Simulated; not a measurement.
Dispersion coefficients C6 (hartree bohr^6) between ground-configuration atoms and ions, from the Casimir-Polder integral (3/pi) of alpha_A(iw) alpha_B(iw). Method: non-relativistic Kohn-Sham, LDA (Slater exchange, Perdew-Wang correlation), spin-polarised, spherical densities, point nucleus; open shells are filled with parallel spins first (spin-orbit coupling, left out, can overturn this in heavy ions); computed with a radial shooting solver on a logarithmic mesh with Libxc functionals. Response by self-consistent Sternheimer equations with the Hartree and adiabatic LDA kernel. For heavy and open-shell atoms this level of theory can miss by tens of per cent.

C6      Mo+    V3+     Se   Mo2+   Db3+     Re   Sc2+
Mo+   135.4
V3+   25.18  5.864
Se    175.3  30.90  230.3
Mo2+  83.08  16.92  105.7  52.99
Db3+  84.24  18.44  105.3  55.20  59.00
Re    350.1  55.80  463.5  200.6  194.8   1020
Sc2+  42.96  9.090  54.07  27.78  29.32  101.7  14.68

Static polarisabilities (bohr^3): Mo+ ([Kr] 4d5) 20.87, V3+ ([Ar] 3d2) 2.280, Se ([Ar] 3d10 4s2 4p4) 27.53, Mo2+ ([Kr] 4d4) 9.931, Db3+ ([Rn] 5f14 6d2) 8.767, Re ([Xe] 4f14 5d5 6s2) 84.76, Sc2+ ([Ar] 3d1) 4.944. The combination rule 2 Ca Cb / ((alpha_b/alpha_a) Ca + (alpha_a/alpha_b) Cb) gives 189.1 for Re-Mo2+, against 200.6 from the integral.

Run times: 7 timed runs behind this took 1 to 4 s of wall time each (median 1.7 s), on one thread (processor not recorded).
